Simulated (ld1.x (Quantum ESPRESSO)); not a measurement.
Debugging a pseudopotential input (cerium (Ce), ld1.x (Quantum ESPRESSO) 7.5)

Command:

```bash
ld1.x < Ce.in > Ce.out
```

Input:

```
&input
   title='Ce', zed=58., rel=2, dft='PBE', iswitch=3,
   config='[Xe] 4f1 5d1 6s2 6p0', rel_dist='average',
   nld=7, rlderiv=4.50, eminld=-5.0, emaxld=5.0, deld=0.02
 /
 &inputp
   pseudotype=3, tm=.true., lloc=-2, rcloc=3.70,
   nlcc=.true.,
   which_augfun='PSQ', rmatch_augfun=1.35,
   file_pseudopw='Ce.UPF', file_wfcaegen='ae.wfc', file_wfcncgen='nc.wfc', file_beta='beta', file_chi='chi', file_wfcusgen='us.wfc'
 /
8
5S  1  0   2.00   0.00  1.95  2.20  0.0
6S  2  0   2.00   0.00  0.30  0.30  0.0
5P  2  1   6.00   0.00  2.30  2.55  0.0
6P  3  1   0.00   0.00  2.30  2.55  0.0
5D  3  2   1.00   0.00  3.80  4.15  0.0
5D  3  2   0.00   0.15  3.80  4.15  0.0
4F  4  3   1.00   0.00  1.35  1.45  0.0
4F  4  3   0.00   3.75  1.35  1.45  0.0
 &test
   configts(1)='4f1 5s2 5p6 5d1 6s2 6p0'
 /
```

Output (end):

```
       Zero norm: self consistency problem; state:  4 (l=  1, j=0.5)
       Zero norm: self consistency problem; state:  5 (l=  1, j=1.5)

       Warning: n=3, l=2 expected 0 nodes, found 1
       Setting wfc to zero for this iteration
       (This warning will only be printed once per wavefunction)

       Zero norm: self consistency problem; state:  6 (l=  2, j=1.5)
       Zero norm: self consistency problem; state:  7 (l=  2, j=2.5)
       Zero norm: self consistency problem; state:  8 (l=  0, j=0.5)

     [... 2 repeated lines left out ...]
       (This warning will only be printed once per wavefunction)

       Zero norm: self consistency problem; state:  1 (l=  3, j=2.5)
       Zero norm: self consistency problem; state:  2 (l=  3, j=3.5)
       Zero norm: self consistency problem; state:  3 (l=  0, j=0.5)
       Zero norm: self consistency problem; state:  4 (l=  1, j=0.5)
       Zero norm: self consistency problem; state:  5 (l=  1, j=1.5)
       Zero norm: self consistency problem; state:  6 (l=  2, j=1.5)
       Zero norm: self consistency problem; state:  7 (l=  2, j=2.5)
       Zero norm: self consistency problem; state:  8 (l=  0, j=0.5)
       Zero norm: self consistency problem; state:  1 (l=  3, j=2.5)
       Zero norm: self consistency problem; state:  2 (l=  3, j=3.5)
       Zero norm: self consistency problem; state:  3 (l=  0, j=0.5)
       Zero norm: self consistency problem; state:  4 (l=  1, j=0.5)
       Zero norm: self consistency problem; state:  5 (l=  1, j=1.5)
       Zero norm: self consistency problem; state:  6 (l=  2, j=1.5)
       Zero norm: self consistency problem; state:  7 (l=  2, j=2.5)
       Zero norm: self consistency problem; state:  8 (l=  0, j=0.5)
       Zero norm: self consistency problem; state:  1 (l=  3, j=2.5)
       Zero norm: self consistency problem; state:  2 (l=  3, j=3.5)
       Zero norm: self consistency problem; state:  3 (l=  0, j=0.5)
       Zero norm: self consistency problem; state:  4 (l=  1, j=0.5)
       Zero norm: self consistency problem; state:  5 (l=  1, j=1.5)
       Zero norm: self consistency problem; state:  6 (l=  2, j=1.5)
       Zero norm: self consistency problem; state:  7 (l=  2, j=2.5)
       Zero norm: self consistency problem; state:  8 (l=  0, j=0.5)

 %%%%%%%%%%%%%%%%%%%%%%%%%%%%%%%%%%%%%%%%%%%%%%%%%%%%%%%%%%%%%%%%%%%%%%%%%%%%%%
     Error in routine run_pseudo (1):
     Errors in PS-KS equation
 %%%%%%%%%%%%%%%%%%%%%%%%%%%%%%%%%%%%%%%%%%%%%%%%%%%%%%%%%%%%%%%%%%%%%%%%%%%%%%

     stopping ...
```

Problem. This input was made by a single change from one that runs to its end. What was changed?

Solution. The change: radius of 6S set to 0.30 bohr. The program stops in the test that follows the generation: "run_pseudo: Errors in PS-KS equation".

Cost: of two timed runs behind this (1 unconverged or failed), the shorter lasted 3.3 s of wall time and the longer 8.5 s, on one thread (processor not recorded).
